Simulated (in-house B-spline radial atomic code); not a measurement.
Inner-shell binding energies (edges) and X-ray emission energies of free atoms and ions, as differences of relaxed hole-state energies with first-order Breit, QED and recoil terms, without correlation or multiplet splittings, in NIST's listed ground configurations. For neutral atoms such line energies lie within some 1 to 5 eV of tabulated X-ray lines (up to 20 eV for the heaviest). L2 = 2p1/2, L3 = 2p3/2, M4 = 3d3/2, M5 = 3d5/2. A dash marks a subshell that is part filled or wasn't run, or a line left out. Computed with an all-electron radial atomic-structure program (B-spline basis): Dirac-Hartree-Fock, average of the configuration, finite nuclei.

```
ion  configuration  L3 edge (eV)  M5 edge (eV)  L3-M5 (eV)  L2-M4 (eV)
 U+   [Rn] 5f3 7s2       17181.1       3568.25     13612.8     17218.7
Pu+   [Rn] 5f6 7s1       18065.6       3788.57       14277     18292.7
Am+   [Rn] 5f7 7s1       18519.8       3904.38     14615.4     18851.4
Cm+   [Rn] 5f7 7s2       18987.3       4029.53     14957.7     19425.2
Bk+   [Rn] 5f9 7s1       19445.4       4140.36     15305.1     20015.5
Cf+  [Rn] 5f10 7s1         19917       4260.57     15656.4     20621.9
Es+  [Rn] 5f11 7s1       20394.4       4382.26     16012.2     21245.4
Fm+  [Rn] 5f12 7s1       20877.7       4505.44     16372.2     21886.7
Md+  [Rn] 5f13 7s1       21366.8        4630.1     16736.7     22546.5
No+  [Rn] 5f14 7s1       21861.8       4756.26     17105.5     23225.8
Lr+  [Rn] 5f14 7s2       22371.5       4893.07     17478.4     23924.5
```

Time and hardware: 55 timed runs behind this took 1.4 to 3.4 s of wall time each (median 2.1 s), on one thread (processor not recorded).
